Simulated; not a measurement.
The numbers below are computed, except where a source is named.
The actinium ion Ac+, configuration [Rn] 6d0.5 7s1.5 (fractional occupations, a model configuration).

Code: a radial shooting solver on a logarithmic mesh with Libxc functionals. Model: Dirac Kohn-Sham, PBE, spin-unpolarised, spherical densities, finite nucleus; open shells fill j = l - 1/2 first; Fermi nuclear charge, rms radius 5.6697 fm.

Energy parts (eV):
total: -701326.13
kinetic: 843601.05
electron-nucleus: -1795705.90
Hartree: 263028.69
exchange-correlation: -12249.98

Orbitals (lengths in bohr, moments of r in powers of bohr; r(max) is where P^2 peaks):
| orbital | occ. | eigenvalue (eV) | <r^4> | r(max) | <r^2> |
|---|---|---|---|---|---|
| 1s1/2 | 2 | -106763.3 | 2.337e-07 | 0.008617 | 0.0002874 |
| 2s1/2 | 2 | -19695.35 | 0.00003224 | 0.05105 | 0.004257 |
| 2p1/2 | 2 | -18986.51 | 0.00001859 | 0.03672 | 0.002951 |
| 2p3/2 | 4 | -15737.05 | 0.00003335 | 0.04527 | 0.004120 |
| 3s1/2 | 2 | -4915.215 | 0.001150 | 0.1439 | 0.02752 |
| 3p1/2 | 2 | -4589.832 | 0.0009800 | 0.1334 | 0.02479 |
| 3p3/2 | 4 | -3847.887 | 0.001502 | 0.1504 | 0.03097 |
| 3d3/2 | 4 | -3320.540 | 0.0009602 | 0.1160 | 0.02335 |
| 3d5/2 | 6 | -3167.443 | 0.001087 | 0.1206 | 0.02500 |
| 4s1/2 | 2 | -1225.698 | 0.02383 | 0.3210 | 0.1288 |
| 4p1/2 | 2 | -1079.976 | 0.02448 | 0.3172 | 0.1290 |
| 4p3/2 | 4 | -889.9320 | 0.03630 | 0.3507 | 0.1575 |
| 4d3/2 | 4 | -654.4672 | 0.03908 | 0.3393 | 0.1587 |
| 4d5/2 | 6 | -619.2272 | 0.04368 | 0.3491 | 0.1680 |
| 4f5/2 | 6 | -310.7050 | 0.05058 | 0.3000 | 0.1665 |
| 4f7/2 | 8 | -301.8296 | 0.05346 | 0.3043 | 0.1714 |
| 5s1/2 | 2 | -267.6088 | 0.4606 | 0.6754 | 0.5719 |
| 5p1/2 | 2 | -212.6821 | 0.5672 | 0.6979 | 0.6285 |
| 5p3/2 | 4 | -170.0714 | 0.8521 | 0.7699 | 0.7697 |
| 5d3/2 | 4 | -89.7483 | 1.578 | 0.8439 | 1.015 |
| 5d5/2 | 6 | -83.5769 | 1.789 | 0.8684 | 1.080 |
| 6s1/2 | 2 | -46.6287 | 11.80 | 1.466 | 2.866 |
| 6p1/2 | 2 | -31.3710 | 19.77 | 1.612 | 3.651 |
| 6p3/2 | 4 | -24.6037 | 32.31 | 1.805 | 4.649 |
| 7s1/2 | 1.5 | -8.9283 | 456.3 | 3.578 | 17.73 |
| 6d3/2 | 0.5 | -8.0624 | 204.9 | 2.498 | 11.02 |
| 6d5/2 | 0 | -7.5880 | 241.0 | 2.603 | 11.97 |

The highest occupied level is 6d3/2 at -8.062 eV. Summed over all electrons, <r^2> = 85.42 bohr^2, which gives a Langevin (diamagnetic) susceptibility term of -67.7 x 10^-6 cm^3/mol.

The run behind this needed 0.27 s of wall time on one thread (processor not recorded).
